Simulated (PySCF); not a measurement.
AlH₃O, SMILES [AlH2][OH]. Heavy atoms are numbered as in [AlH2:1][OH:4]. Hydrogens are named by the atom that carries them.

Geometry optimised at PBE0-D3(BJ)/def2-TZVP. The geometry has at least one imaginary mode, so it is a saddle point at that level.

Level of theory: M06-2X/def2-TZVPD (PySCF).

Mulliken values depend strongly on the basis, most of all with diffuse functions as here. ESP charges are fitted to the potential on shells at 1.4 to 2.0 van der Waals radii. Atomic charges (e), one atom of each kind:

| atom | IAO | Mulliken | meta-Löwdin | ESP fit |
|---|---|---|---|---|
| Al1 (AlH2) | 0.94 | 0.33 | 0.78 | 1.01 |
| H on Al1 | -0.23 | -0.12 | -0.17 | -0.29 |
| O4 (OH) | -0.86 | -0.50 | -0.81 | -0.90 |
| H on O4 | 0.39 | 0.40 | 0.37 | 0.47 |
